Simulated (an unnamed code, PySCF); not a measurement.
Energy difference R1 + R2 → P1, each structure at its B3LYP-D3(BJ)/def2-SVP stationary point, reached from a drawn start (curvature not checked).
R1: CH6O4Si (SMILES OC[Si](O)(O)O), charge 0, multiplicity 1.
P1, CH8O5Si (SMILES O.OC[Si](O)(O)O) (charge 0, multiplicity 1):
```tsv
atom	x (Å)	y (Å)	z (Å)
O	-1.1231	1.2821	0.9260
C	-1.1057	0.8741	-0.4439
Si	0.5551	0.0504	-0.7888
O	0.3702	-1.5947	-0.5096
O	1.5869	0.7714	0.2950
O	1.1950	0.1420	-2.3162
H	-1.1461	0.4563	1.4577
H	-1.2039	1.7831	-1.0621
H	-1.9680	0.2311	-0.7052
H	1.0219	-2.1749	-0.9232
H	1.0412	1.3039	0.9022
H	1.7698	0.8978	-2.4861
O	-0.7013	-1.2246	1.9981
H	0.1278	-1.1399	2.4899
H	-0.4199	-1.6579	1.1661
```
R2: H2O (SMILES O), charge 0, multiplicity 1.

P less R. No zero-point or thermal terms. One arrangement of each flexible species, with no search for the lowest. No counterpoise correction.

Codes used: unnamed code; PySCF for the D3/D4 terms. All values are computed, each at the level named.

### Question
One of these levels gives -10.47 kcal/mol for the reaction energy. Name it.
A. HF/aug-cc-pV(D+d)Z
B. HF/aug-cc-pV(T+d)Z
C. PBE-D4/def2-TZVPPD
D. BLYP-D3(BJ)/def2-TZVPPD

### Answer
C, PBE-D4/def2-TZVPPD. The others give -3.43 (HF/aug-cc-pV(D+d)Z), -2.24 (HF/aug-cc-pV(T+d)Z), -9.46 (BLYP-D3(BJ)/def2-TZVPPD)
